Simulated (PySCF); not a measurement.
B3LYP has the VWN-RPA correlation part, as in Gaussian. 

Z-matrix (Å, degrees):
```
Ta
N 1 1.9824
H 2 1.0206 1 125.51
H 2 1.0206 3 108.99 1 -180.00
C 1 2.1750 2 114.71 3 -0.46
H 5 1.1033 1 112.69 2 180.00
H 5 1.1048 6 107.82 1 -121.52
H 5 1.1048 6 107.81 7 -116.98
C 1 2.1750 2 114.70 3 179.54
H 9 1.1033 1 112.68 2 -180.00
H 9 1.1048 10 107.82 1 -121.52
H 9 1.1048 10 107.81 11 -116.98
C 1 2.2055 2 110.40 3 89.54
H 13 1.1038 1 114.34 2 -179.85
H 13 1.1059 14 107.55 1 122.70
H 13 1.1060 14 107.53 15 114.75
C 1 2.2055 2 110.40 3 -90.47
H 17 1.1038 1 114.34 2 -179.84
H 17 1.1059 18 107.55 1 122.70
H 17 1.1060 18 107.53 19 114.75
```
Charge 0, multiplicity 1.

Q: Predict the HOMO, charge on the central atom (Mulliken), total energy, LUMO and dipole moment from B3LYP-D3(BJ)/def2-TZVP // r2SCAN-D4/def2-SVP (PySCF).

A: 
```yaml
HOMO: -6.41 eV
charge on the central atom (Mulliken): 1.25 e
total_energy: -272.7820 Ha
LUMO: -1.68 eV
dipole_moment: 2.59 D
```
